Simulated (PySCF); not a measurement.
# A series of derivatives of Cl[SiH2]CC1CC1

Parent skeleton `[Cl:1][SiH2:2][CH2:3][CH:4]1[CH2:5][CH2:6]1`; one hydrogen on atom 2 is replaced by X. Hydrogens on one atom are averaged.

- shielding tensors at PBE0/pcSseg-1 (GIAO)
- geometry: GFN2-xTB
- program: PySCF
- single conformer, in vacuum, equivalent nuclei averaged, no relativistic terms

Chemical shifts δ = σref − σ; 35Cl (σref 949.78) vs HCl; 29Si (σref 349.16) and 13C (σref 186.93) and 1H (σref 31.72) against TMS, all at this level.

Parent (X = H): Cl1 -75.3, Si2 -14.9, C3 26.2, C4 8.0, C5 8.7, C6 8.7, H(Si2) 5.14, H(C3) 0.77, H(C4) 1.01 ppm. Effects are Δδ = δ(X) − δ(H), positive for deshielding.

Q: Give Δδ (ppm) for X = OCOCH3, OCH3, isopropenyl, SCH3, CH2Cl, CH2SiH3, cPr, propynyl, CHCl2.

A: 
```
          X                    SMILES     Cl1    Si2    C3    C4    C5    C6  H(Si2)  H(C3)  H(C4)
     OCOCH3  CC(=O)O[Si@@H](Cl)CC1CC1   +74.9  +18.8  +0.6  -1.7  -1.1  -2.5   +0.52  +0.27  -0.16
       OCH3       CO[Si@@H](Cl)CC1CC1  +102.4   +7.8  +2.9  -0.9  +0.3  -1.7   +0.28  -0.06  -0.16
isopropenyl    C=C(C)[Si@H](Cl)CC1CC1   +50.7  +11.7  +4.0  +0.1  +0.8  -0.9   +0.12  +0.20  -0.36
       SCH3       CS[Si@@H](Cl)CC1CC1   +66.8  +33.0  +1.1  -0.6  +0.8  -1.2   +0.63  +0.14  -0.07
      CH2Cl       ClC[Si@H](Cl)CC1CC1   +45.1  +16.7  -3.8  -1.4  -0.9  -2.0   -0.02  +0.14  -0.16
    CH2SiH3  [SiH3]C[Si@@H](Cl)CC1CC1   +58.9  +25.4  -2.2  -0.6  -0.5  -1.9   +0.18  -0.01  -0.02
        cPr     Cl[Si@H](CC1CC1)C1CC1   +58.2  +29.9  +2.7  +0.1  +0.3  -1.0   -0.62  +0.21  -0.22
   propynyl     CC#C[Si@@H](Cl)CC1CC1   +55.1   -8.9  +1.7  -0.6  -0.4  -0.3   +0.18  -0.03  -0.01
      CHCl2   ClC(Cl)[Si@H](Cl)CC1CC1   +53.6  +15.5  -4.0  -1.7  +0.9  -1.1   -0.09  +0.39  -0.23
```

Q: Which position responds most, and to which substituents?

A: Cl1: from +45.1 ppm with CH2Cl to +102.4 ppm with OCH3.

Run times: 10 timed runs behind this (PBE0/pcSseg-1 NMR shielding; inputs of 15 to 22 atoms) needed 18 to 91 s of wall time each (median 51 s), on one thread of Arm Neoverse N1 or Arm Neoverse V2. The hosts were shared, so the times are rough.
